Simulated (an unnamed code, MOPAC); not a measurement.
The molecule AsF, multiplicity 3 (the spin of the measured ground state). No spin–orbit coupling. As is treated without relativity.

The constants come from a fifth-degree fit in 1/R (seven points, main isotopes). In def2 and cc sets the state is the lowest found near the PBE0 minimum, followed along R.

Correlated levels freeze the inner cores; with def2 sets outer-core shells near the valence are correlated too. CBS: X⁻³ extrapolation of the correlation energy, Hartree–Fock from the larger set. The state that PM7 reach isn't checked; PM7 holds dispersion and hydrogen-bond terms.

Programs: unnamed code (Gaussian orbitals); MOPAC for PM7 (differences of heats of formation). Values without a source in brackets are computed.

**Question.** What bond length and harmonic frequency does PM7 give?

**Answer.** r_e = 1.692 Å, ω_e = 614 cm⁻¹.

**Question.** What bond length and harmonic frequency does PBE0/def2-TZVPP give, and what D_e (from each atom's lowest state at the same level)?

**Answer.** r_e = 1.741 Å, ω_e = 695 cm⁻¹, D_e = 4.20 eV.

**Question.** What bond length and harmonic frequency does CCSD(T)/CBS(def2-TZVPP, def2-QZVPP) give?

**Answer.** r_e = 1.733 Å, ω_e = 702 cm⁻¹.

Measured for the ground state: r_e 1.736 Å [NIST CCCBDB].

The unnamed code is a program for electronic structure.
